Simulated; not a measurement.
All-electron atom: Rb3+ in [Ar] 3d9.5 4s2 4p4 5p0.5 (fractional occupations, a model configuration). Calculated with a radial shooting solver on a logarithmic mesh with Libxc functionals: non-relativistic Kohn-Sham, exchange-only PBE, spin-polarised, spherical densities, point nucleus; open shells are filled with parallel spins first (spin-orbit coupling, left out, can overturn this in heavy ions); relativity is left out, which matters for an element this heavy.

Local quantities along the radius. ELF = 1/(1 + alpha^2) is the electron localisation function; alpha = (tau - tau_W)/tau_unif compares the Pauli kinetic energy density with that of the uniform gas (summed over spins).

r (bohr)	ELF	alpha
0.001355	1.000	0.01708
0.001807	1.000	0.01786
0.00241	1.000	0.01897
0.003214	1.000	0.02055
0.004287	0.999	0.02288
0.005718	0.999	0.02640
0.007566	0.999	0.03179
0.01009	0.998	0.04099
0.01346	0.997	0.05757
0.01795	0.992	0.09037
0.02394	0.974	0.1630
0.03193	0.895	0.3418
0.04259	0.622	0.7789
0.0568	0.328	1.433
0.07576	0.358	1.338
0.101	0.640	0.7504
0.1337	0.780	0.5312
0.1783	0.638	0.7525
0.2378	0.282	1.594
0.3172	0.418	1.179
0.4231	0.742	0.5899
0.5643	0.747	0.5820
0.7527	0.392	1.247
1.004	0.220	1.882
1.339	0.711	0.6371
1.786	0.790	0.5155
2.382	0.210	1.938
3.151	0.042	4.788
4.203	0.174	2.176
5.606	0.085	3.272
7.477	0.005	14.53

On this mesh the ELF has minima near r = 0.066, 0.27, 0.87, 3.2 bohr, which separate the shells, and maxima near 0.13 (0.78), 0.49 (0.78), 1.5 (0.82), 4.2 (0.17).

Time and hardware: the run behind this took 5.4 s on one thread (processor not recorded).
